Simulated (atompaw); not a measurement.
How hard is this U PAW (atompaw) potential?

- Element: U
- Generator: atompaw 4.2.0.5
- Type: PAW
- Functional: LDA (PW92)
- Relativity: scalar-relativistic
- Frozen core: [Xe] 4f14 5d10
- Valence charge: 14
- Reference configuration: 5f3 6s2 6p6 6d1 7s1.5 7p0.5
- Partial waves: 6s (bound); 7s (bound); 6p (bound); 7p (bound); 6d (bound); 6d channel at 0.25 Ry; 5f (bound); 5f channel at 0.7 Ry
- Local potential: bessel scheme, radius 2.20 bohr
- Core correction: smooth core density matched at 1.50 bohr
- Augmentation charge: besselshape compensation charge, radius 2.90 bohr; PAW radius 3.00 bohr; waves and projectors: bloechl

The pseudo-atom Hamiltonian at the reference potential is diagonalised in spherical Bessel functions j_l(qr) that vanish at 20 bohr, with q² up to the cutoff. All-electron valence levels (Ry): 6s -3.5878, 7s -0.3571, 6p -1.7703, 7p -0.1163, 6d -0.2230, 5f -0.3083.

**Question.** How do the lowest levels (Ry) of each channel move with the cutoff, and are there ghosts?

**Answer.**

```
cutoff (Ry)     s #1     s #2     p #1     p #2    p #3     d #1    d #2     f #1  Σ f·Δε (mRy)
          8  -3.5724  -0.3560  -1.7372  -0.1119  0.0337  -0.2190  0.0302  -0.0429        1033.5
         10  -3.5842  -0.3570  -1.7608  -0.1149  0.0327  -0.2220  0.0300  -0.1569         520.1
         15  -3.5876  -0.3570  -1.7701  -0.1163  0.0323  -0.2230  0.0299  -0.2774          94.0
         18  -3.5878  -0.3571  -1.7702  -0.1163  0.0323  -0.2230  0.0299  -0.2933          45.5
         25  -3.5878  -0.3571  -1.7703  -0.1163  0.0323  -0.2230  0.0299  -0.3066           5.2
         30  -3.5878  -0.3571  -1.7703  -0.1163  0.0323  -0.2230  0.0299  -0.3080           1.2
         40  -3.5878  -0.3571  -1.7703  -0.1163  0.0323  -0.2230  0.0298  -0.3083           0.2
         45  -3.5878  -0.3571  -1.7703  -0.1163  0.0323  -0.2230  0.0298  -0.3083           0.0
        400  -3.5878  -0.3571  -1.7703  -0.1163  0.0323  -0.2230  0.0298  -0.3083           0.0
```

Result: no extra level below or beside the all-electron valence levels (s, p, d, f tested); 10 mRy is reached at 25 Ry and 1 mRy at 35 Ry.

The atompaw run behind this took 18 s (wall time) on one thread (processor not recorded).
